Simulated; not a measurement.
Results of a calculation; reference values are marked as such.
Task: Ionisation ladder of radium, from Ra XXXI to Ra XXXIII. Each ion is in the ground configuration listed by NIST, and IE = E(next ion) - E(this ion). Level of theory: Dirac Kohn-Sham, PBEsol, spin-unpolarised, spherical densities, finite nucleus; open shells are shared between the two j in proportion to 2j + 1; Fermi nuclear charge, rms radius 5.7211 fm (a radial shooting solver on a logarithmic mesh with Libxc functionals).

species     configuration  IE, Delta-SCF (eV)  -e(HOMO) (eV)   HOMO
Ra XXXI    [Kr] 4d10 4f12                   ?         1109.8  4f7/2
Ra XXXII   [Kr] 4d10 4f11              1203.8         1169.3  4f7/2
Ra XXXIII  [Kr] 4d10 4f10              1265.1         1230.0  4f7/2

Estimate the withheld Delta-SCF values.

Result: Ra XXXI: 1143.6 eV (NIST 1110).

Beside tabulated values, note that spin-unpolarised runs miss the spin-polarisation part of the exchange energy of open shells.

Cost: 4 timed runs behind this took 0.12 to 3.4 s of wall time each, on one thread (processor not recorded).
